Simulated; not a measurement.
Results of a calculation; reference values are marked as such.
Species: the polonium ion Po78+. Configuration: [He] 2s2 2p1 3s1 (not the ground configuration). Code: a radial shooting solver on a logarithmic mesh with Libxc functionals. Model: Dirac Kohn-Sham, PBE, spin-unpolarised, spherical densities, finite nucleus; open shells fill j = l - 1/2 first; Fermi nuclear charge, rms radius 5.5628 fm. Some entries of the table are withheld. Estimate them.

orbital  occ.  eigenvalue (eV)  <r^2> (bohr^2)  <r> (bohr)
1s1/2       2              (1)       0.0003336     0.01550
2s1/2       2        -25296.09             (2)     0.06250
2p1/2       1        -24976.45             (3)         (4)
2p3/2       0        -22285.83             (5)         (6)
3s1/2       1        -10689.14         0.02530      0.1485

Answer. 
(1) 1s1/2 eigenvalue (eV): -102849.1
(2) 2s1/2 <r^2> (bohr^2): 0.004675
(3) 2p1/2 <r^2> (bohr^2): 0.003220
(4) 2p1/2 <r> (bohr): 0.05077
(5) 2p3/2 <r^2> (bohr^2): 0.004248
(6) 2p3/2 <r> (bohr): 0.05926

The run behind this took 0.03 s (wall time) on one thread (processor not recorded).
